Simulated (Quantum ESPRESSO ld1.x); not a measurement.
Input file for ld1.x (Quantum ESPRESSO 7.5):

```
 &input
    atom='Np',
    iswitch=1,
    rel=2,
    dft='PZ',
    config='[He]',
    rel_dist='average',
    verbosity='high',
    lsmall=.true.,
    prefix='ld1',
    max_out_wfc=37,
    file_charge='ld1.rho',
 /
```

Command: `OMP_NUM_THREADS=1 ld1.x < ld1.in > ld1.out`

Output (excerpt):

```
     Program LD1 v.7.5 starts

     --------------------------- All-electron run ----------------------------

     dirac relativistic calculation

     atomic number is 93.00
     dft =PZ   lsd =0 sic =0 latt =0  beta=0.20 tr2=1.0E-14
     Exchange-correlation= PZ
                           (   1   1   0   0   0   0   0)
     mesh =2143 r(mesh) =  99.82319 a.u. xmin = -8.00 dx = 0.00800
     1 Ry =  13.60569312 eV, c = 137.03599908

     n l j   nl                  e(Ry)          e(Ha)          e(eV)
     Spin orbit split results
     1 0 0.5 1S 1( 2.00)   -9768.798640946   -4884.399320473-132911.2764890
     Averaged results
     1 0     1S 1( 2.00)   -9768.798640946   -4884.399320473-132911.2764890

     final scf error:  5.2E-17 reached in  10 iterations

     Etot =  -19783.754703 Ry,   -9891.877351 Ha, -269171.695303 eV

     Ekin =   26905.728132 Ry,   13452.864066 Ha,  366071.080221 eV
     Encl =  -46851.524248 Ry,  -23425.762124 Ha, -637447.461260 eV
     Eh   =     287.928008 Ry,     143.964004 Ha,    3917.460122 eV
     Exc  =    -125.886595 Ry,     -62.943298 Ha,   -1712.774386 eV
```

Run on one thread of a shared host, so times are rough (Intel(R) Xeon(R) Processor @ 2.60GHz): 0.43 s of CPU time, 0.86 s wall, 10 iterations on 2143 mesh points.
